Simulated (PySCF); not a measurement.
# Static response to an electric field

Species: C5H10N2.
Geometry (GFN2-xTB, normal-mode sample at 300 K, Å), atoms numbered from 1 in this order:
```xyz
17
C5H10N2 angstrom
C      3.171    0.457   -0.330
C      2.061   -0.541    0.016
N      1.141   -0.227    0.829
N      0.020   -0.774    1.273
C     -1.159   -0.736    0.818
C     -1.446   -0.058   -0.524
C     -2.738    0.644   -0.378
H      3.087    0.725   -1.348
H      3.064    1.382    0.179
H      4.092    0.003   -0.110
H      2.037   -1.539   -0.476
H     -2.016   -0.938    1.513
H     -0.543    0.695   -0.572
H     -1.348   -0.913   -1.288
H     -2.823    1.237    0.623
H     -2.828    1.412   -1.258
H     -3.649   -0.017   -0.283
```

Level: B3LYP/def2-SVPD (PySCF), static field, nuclei fixed, core orbitals frozen in the response. The polarisability tensor in these axes (au):

```
x   123.93   2.26  -8.36
y     2.26  67.71  -2.41
z    -8.36  -2.41  71.77
```

Question: What are the eigenvalues, a third of the trace, and Δα (Δα² = ½Σ(αi − αj)² over the three pairs)?

Answer: Principal values 66.54, 71.52 and 125.36 au; mean 87.80 au = 13.01 Å³ = 14.48 × 10⁻⁴⁰ C²·m²/J; Δα = 56.49 au (64 % of the mean).

Question: What is the dipole moment, and where does it point?

Answer: (-0.01, 0.10, -2.01) D, 2.01 D in size, pointing from the negative to the positive side. Measured along this direction, the outermost atoms are H12 at the negative end and H8 and H16 at the positive end.

Question: Give the eigenvalues of the traceless quadrupole moment Θ = ½Σq(3rr − r²1), origin at the centre of nuclear charge.

Answer: -7.40, -1.28, 8.68 D·Å. The values depend on the origin, since the dipole doesn't vanish. The electronic extent ⟨r²⟩ about the same centre is 1127 bohr², a root-mean-square distance of 2.42 Å for the 54 electrons.

Question: Orientational against electronic polarisability at 298 K (dilute gas, rigid molecules)?

Answer: In Gaussian units μ²/3kT = 32.74 Å³ against 13.01 Å³, a ratio of 2.52; the Debye molar polarisation (4π/3)N_A(α + μ²/3kT) is 115.4 cm³/mol, leaving out the vibrational part.

Question: What would n − 1 = 2πNα be for an ideal gas of these molecules at 298.15 K and 1 atm, electronic part alone?

Answer: N = p/kT = 2.4615 × 10¹⁹ cm⁻³, so n − 1 = 2π × N × 13.01 × 10⁻²⁴ cm³ = 2012 × 10⁻⁶ at long wavelengths.

Question: Find the Langevin capture rate constant for NH4+ (18.034 u) meeting this molecule (98.084 u), k = 2.342 × 10⁻⁹ cm³/s × √(α in Å³ / reduced mass in u).

Answer: The reduced mass is 15.23 u, so k = 2.16 × 10⁻⁹ cm³/s. The formula leaves out the permanent dipole, which adds to the capture rate.

This is a thermally displaced structure (GFN2-xTB, normal-mode sample at 300 K), isolated molecule.

Time and hardware: the TDDFT B3LYP/def2-SVPD run behind this (17 atoms in its input) needed 40 s on one thread of Arm Neoverse V1, with a peak memory of 0.84 GiB. The host was shared with other jobs, which can slow a run.
